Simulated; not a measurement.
Fractional charge and spin in the 6p shell of einsteinium: the spin-up occupation runs from 2 to 3 and the spin-down occupation from 2 to 3; the fullest corner is Es3+, [Hg] 5f(up 5, down 5) 6p(up 3, down 3). Method: scalar-relativistic Kohn-Sham, PBE, spin-polarised, spherical densities, point nucleus; computed with a radial shooting solver on a logarithmic mesh with Libxc functionals. Energy (eV) above the fullest corner. The planes named below are the two flat planes that join the four corners, with an edge along up + down = one added electron.

| down \ up | 2 | 2.25 | 2.5 | 2.75 | 3 |
|---|---|---|---|---|---|
| 2 | 131.028 | 111.655 | 93.122 | 75.426 | 58.560 |
| 2.25 | 111.655 | 93.175 | 75.529 | 58.711 | 42.714 |
| 2.5 | 93.122 | 75.529 | 58.761 | 42.813 | 27.677 |
| 2.75 | 75.426 | 58.711 | 42.813 | 27.726 | 13.441 |
| 3 | 58.560 | 42.714 | 27.677 | 13.441 | 0.000 |

Corners above the fullest one (they belong to Es4+ and the next ion): (up 3, down 2) 58.560 eV, (up 2, down 3) 58.560 eV, (up 2, down 2) 131.03 eV. With half an added electron in each spin the energy lies 0.202 eV from the planes, and with half an added electron in spin up alone -1.672 eV. The planes are only a guide here: the flat-plane condition holds for ground states with one frontier orbital, while this shell lies below other occupied shells, so the corners above the fullest one are inner-hole states and not the ground states of those ions.

Time and hardware: 15 timed runs behind this needed 0.48 to 5.5 s of wall time each (median 0.49 s), on one thread (processor not recorded).
